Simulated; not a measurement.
Fractional charge and spin in the 6p shell of berkelium: the spin-up occupation runs from 2 to 3 and the spin-down occupation from 2 to 3; the fullest corner is Bk, [Hg] 5f(up 4.5, down 4.5) 7s2 6p(up 3, down 3). Calculated with a radial shooting solver on a logarithmic mesh with Libxc functionals: scalar-relativistic Kohn-Sham, LDA (Slater exchange, Perdew-Wang correlation), spin-polarised, spherical densities, finite nucleus; Fermi nuclear charge, rms radius of each element as measured or else 0.836 A^(1/3) + 0.57 fm. Energy (eV) above the fullest corner. The planes named below are the two flat planes that join the four corners, with an edge along up + down = one added electron.

\begin{tabular}{lrrr}
down \ up & 2 & 2.5 & 3 \\ \hline
2 & 68.360 & 47.143 & 28.668 \\
2.5 & 47.143 & 28.820 & 13.109 \\
3 & 28.668 & 13.109 & 0.000 \\
\end{tabular}

Corners above the fullest one (they belong to Bk+ and the next ion): (up 3, down 2) 28.668 eV, (up 2, down 3) 28.668 eV, (up 2, down 2) 68.360 eV. With half an added electron in each spin the energy lies 0.152 eV from the planes, and with half an added electron in spin up alone -1.371 eV. The planes are only a guide here: the flat-plane condition holds for ground states with one frontier orbital, while this shell lies below other occupied shells, so the corners above the fullest one are inner-hole states and not the ground states of those ions.

Timing: 6 timed runs behind this needed 0.35 to 0.4 s of wall time each (median 0.36 s), on one thread of Intel Xeon Platinum 8488C. The hosts were shared with other jobs.
